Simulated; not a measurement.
`C[CH](C)[Sn][F]` + CH₃SH → `C[S][Sn][F]` + propane  (ligand exchange at the Sn–C bond)

Program: an electronic-structure code. Geometries: PBE0-D4/def2-TZVP. ΔE: electronic, gas phase. CCSD(T)/CBS adds triple-zeta CCSD(T) − MP2 to the extrapolated MP2 energy (def2 sets, frozen cores). This one scheme is used for every species. DFT in def2-TZVPP. def2 core potentials past Kr. For Sn outer-core shells are correlated without core-valence functions, which leaves a few kJ/mol of doubt a bond. One conformer a species, not always the lowest.

`C[CH](C)[Sn][F]`:

Z-matrix (Å, degrees):
```
C
C 1 1.523
H 1 1.095 2 112.7
H 1 1.094 2 111.0 3 -120.9
H 1 1.097 2 111.1 3 119.8
C 2 1.523 1 111.7 3 -177.1
Sn 2 2.201 1 109.2 3 62.3
H 2 1.097 1 109.6 3 -55.5
H 6 1.097 2 111.1 1 57.5
H 6 1.094 2 111.0 1 -61.8
H 6 1.095 2 112.7 1 177.3
F 7 1.956 2 91.9 1 60.6
```

CH₃SH:

Z-matrix (Å, degrees):
```
C
S 1 1.806
H 1 1.089 2 111.5
H 1 1.089 2 111.5 3 -123.8
H 1 1.090 2 106.2 3 118.1
H 2 1.342 1 97.1 3 61.9
```

`C[S][Sn][F]`:

Z-matrix (Å, degrees):
```
C
S 1 1.816
H 1 1.089 2 111.0
H 1 1.089 2 108.4 3 120.7
H 1 1.089 2 108.4 3 -120.7
Sn 2 2.412 1 105.0 3 -0.2
F 6 1.956 2 95.9 1 0.0
```

`CCC`:

Z-matrix (Å, degrees):
```
C
C 1 1.519
H 1 1.094 2 111.1
H 1 1.094 2 111.1 3 119.5
H 1 1.093 2 111.7 3 -120.3
C 2 1.519 1 112.7 3 -59.7
H 2 1.095 1 109.5 3 178.2
H 2 1.095 1 109.5 3 62.4
H 6 1.094 2 111.0 1 59.7
H 6 1.093 2 111.7 1 -180.0
H 6 1.094 2 111.1 1 -59.7
```

**Question.** Is it downhill or uphill in electronic energy at CCSD(T)/CBS, and by how much? (Best estimate.)

**Answer.** Computed: Downhill: ΔE = -1.49 eV.

**Question.** What do these levels give: revPBE-D4, PBE0-D4, revPBE, BLYP, CCSD/def2-TZVPP, SCS-MP2/def2-QZVPP? (An estimate is asked.)

**Answer.** The calculation gave: revPBE-D4 -1.55, PBE0-D4 -1.57, revPBE -1.62, BLYP -1.67, CCSD/def2-TZVPP -1.42, SCS-MP2/def2-QZVPP -1.48 eV.

Largest T1 diagnostic among the species: 0.016.

From BLYP to BHLYP (50 % exact exchange), in def2-TZVPP and without D4, ΔE moves by +0.05 eV. The D4 term adds +0.05 eV with B3LYP and +0.03 eV with PBE0; it sums over pairs of atoms, weighted by their polarisabilities, and B3LYP, whose exchange is more repulsive, gets the larger term.

B3LYP here is the variant with VWN-RPA as its local correlation; programs differ in this.

Wall times of runs on species here (6 to 12 atoms): revPBE-D4/def2-TZVPP single point (4 runs), 0.3 to 2.6 s each on 2 to 4 threads; PBE0-D4/def2-TZVPP single point (4 runs), 0.35 to 3.9 s each on 2 to 4 threads; CCSD(T)/def2-QZVPP single point, 14 s on 4 threads; MP2/def2-QZVPP single point (3 runs), 21 to 32 s each on 2 to 4 threads; CCSD(T)/def2-TZVPP single point (4 runs), 1.4 s to 6.8 min each on 2 to 4 threads; PBE0-D4/def2-TZVP vibrational analysis (4 runs), 7.5 s to 3.4 min each on 2 to 4 threads. They ran on Arm Neoverse V2 or Intel Xeon 6975P-C (where recorded). Some hosts were shared, so the times are rough. The program was a development build.
